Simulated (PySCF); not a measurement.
Isomers of C3H10O2Si, one conformer each; single-point electronic energies without zero-point terms and without any empirical dispersion term.

Computed with PySCF at PBE0/def2-SVPD, non-relativistic, each on one gas-phase PBE0-D3(BJ)/def2-SVP geometry that isn't relaxed in the solvent. The solvent is an IEF-PCM continuum (Bondi radii, 1.10 Å for H, scaled by 1.2). The model holds no explicit solvent molecules, cavitation or dispersion.

```json
{"isomer": "`CC(C)O[SiH2]O`", "relative energy, gas (kcal/mol)": "0.0", "dipole (D)": "2.16"}
{"isomer": "`CO[SiH](C)OC`", "relative energy, gas (kcal/mol)": "6.9", "dipole (D)": "0.77"}
```

How do the relative energies look in dimethylsulfoxide (ε = 46.83)?

```json
{"isomer": "`CC(C)O[SiH2]O`", "relative energy, solvent (kcal/mol)": "0.0", "E(solvent) − E(gas) (kcal/mol)": "-5.2", "dipole in solvent (D)": "2.87"}
{"isomer": "`CO[SiH](C)OC`", "relative energy, solvent (kcal/mol)": "8.5", "E(solvent) − E(gas) (kcal/mol)": "-3.6", "dipole in solvent (D)": "1.02"}
```

The order is unchanged. Conformers: `[CH3:1][CH:2]([CH3:3])[O:4][SiH2:5][OH:6]` with C1–C2–O4–Si5 -152°, C2–O4–Si5–O6 142°, O4–Si5–O6–H -52°; `[CH3:1][O:2][SiH:3]([CH3:4])[O:5][CH3:6]` with C1–O2–Si3–C4 -179°, O2–Si3–O5–C6 64°. `CC(C)O[SiH2]O` gains most from the continuum, and it has the largest gas-phase dipole. The gains span 1.6 kcal/mol, the gas-phase energies 6.9 kcal/mol.

Time and hardware: 4 timed runs behind this (TDDFT PBE0/def2-SVPD; inputs of 16 atoms) took 28 to 48 s of wall time each, on one thread (processor not recorded).
